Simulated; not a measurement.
Correlation energies from several functionals, in hartree. Species: Ne [Ne]; Ra [Rn] 7s2; Ge30+ [He]; Bh [Rn] 5f14 6d5 7s2. Calculated with a radial shooting solver on a logarithmic mesh with Libxc functionals: non-relativistic Kohn-Sham, PBE, spin-polarised, spherical densities, point nucleus. Every spin shell is full or empty, so the densities are truly spherical. Functionals are evaluated on that one density, not self-consistently.

functional        Ne       Ra      Ge30+       Bh
PW92        -0.74030  -9.1827   -0.27023  -11.543
Chachiyo    -0.72476  -9.0854   -0.26896  -11.424
PBEsol      -0.40839  -6.0715  -0.063003  -7.7625
LYP         -0.38302  -4.7557  -0.049933  -5.9078
P86         -0.38520  -6.1086   -0.19562  -7.8097
PW91        -0.37838  -5.8198  -0.071837  -7.4601
SCAN        -0.34404  -5.4679  -0.045459  -7.0509
B95         -0.38777  -6.7584  -0.098332  -8.7275

Time and hardware: 4 timed runs behind this took 0.04 to 0.33 s of wall time each, on one thread (processor not recorded).
